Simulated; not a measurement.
The numbers below are computed, except where a source is named.
Ionisation ladder of thallium, from Tl to Tl21+. Each ion is in the ground configuration listed by NIST, and IE = E(next ion) - E(this ion). Level of theory: Dirac Kohn-Sham, relativistic LDA (MacDonald-Vosko exchange, VWN5 correlation), spin-unpolarised, spherical densities, finite nucleus; open shells fill j = l - 1/2 first; Fermi nuclear charge, rms radius 5.4759 fm (a radial shooting solver on a logarithmic mesh with Libxc functionals).

species           configuration  IE, Delta-SCF (eV)  <r> HOMO (bohr)  IE, NIST (eV)       kind  error (eV)
Tl                     [Hg] 6p1               6.210             3.41          6.108       exp.      +0.102
Tl+                        [Hg]              21.118             2.38         20.428       exp.      +0.690
Tl2+         [Xe] 4f14 5d10 6s1              30.490             2.27         29.852       exp.      +0.638
Tl3+             [Xe] 4f14 5d10              51.086             1.36          51.14       exp.      -0.054
Tl4+              [Xe] 4f14 5d9              66.518             1.32           62.6       exp.      +3.918
Tl5+              [Xe] 4f14 5d8              82.797             1.28             80     theory      +2.797
Tl6+              [Xe] 4f14 5d7              99.836             1.24             98     theory      +1.936
Tl7+              [Xe] 4f14 5d6              117.57             1.21            116     theory        +1.6
Tl8+              [Xe] 4f14 5d5              135.94             1.18            135     theory        +0.9
Tl9+              [Xe] 4f14 5d4              158.39             1.13            158     theory        +0.4
Tl10+             [Xe] 4f14 5d3              178.27             1.11            177     theory        +1.3
Tl11+             [Xe] 4f14 5d2              198.67             1.09            198     theory        +0.7
Tl12+             [Xe] 4f14 5d1              219.57             1.07            218  semi-emp.        +1.3
Tl13+                 [Xe] 4f14              306.52            0.943            307  semi-emp.        -0.4
Tl14+    [Kr] 4d10 4f14 5s2 5p5              330.55            0.932            340     theory        -9.4
Tl15+    [Kr] 4d10 4f14 5s2 5p4              354.92            0.921            366     theory       -11.1
Tl16+    [Kr] 4d10 4f14 5s2 5p3              379.59            0.911            392     theory       -12.4
Tl17+    [Kr] 4d10 4f14 5s2 5p2              432.99            0.845            439     theory        -6.0
Tl18+    [Kr] 4d10 4f14 5s2 5p1              459.87            0.836            467     theory        -7.1
Tl19+        [Kr] 4d10 4f14 5s2              555.47            0.799            520     theory       +35.5
Tl20+        [Kr] 4d10 4f13 5s2              565.70            0.787            570     theory        -4.3
Tl21+        [Kr] 4d10 4f13 5s1              594.30            0.780            600     theory        -5.7

Reference values: NIST Atomic Spectra Database (exp. = measured, semi-emp. = semi-empirical, theory = theoretical value adopted there). Errors are taken from the NIST values before rounding. The ionisation energy per charge of the ion left behind rises most, in proportion, at Tl+ ([Hg]), from 6.210 to 10.559 eV. Against the entries that are not theoretical the mean signed error is +2.0 % and the largest +6.3 %. Spin polarisation and multiplet splitting are left out, so open shells lie too high by an amount that depends on their filling.

Beside tabulated values, note that spin-unpolarised runs miss the spin-polarisation part of the exchange energy of open shells.

Run times: 23 timed runs behind this took 0.12 to 0.17 s of wall time each (median 0.14 s), on one thread (processor not recorded).
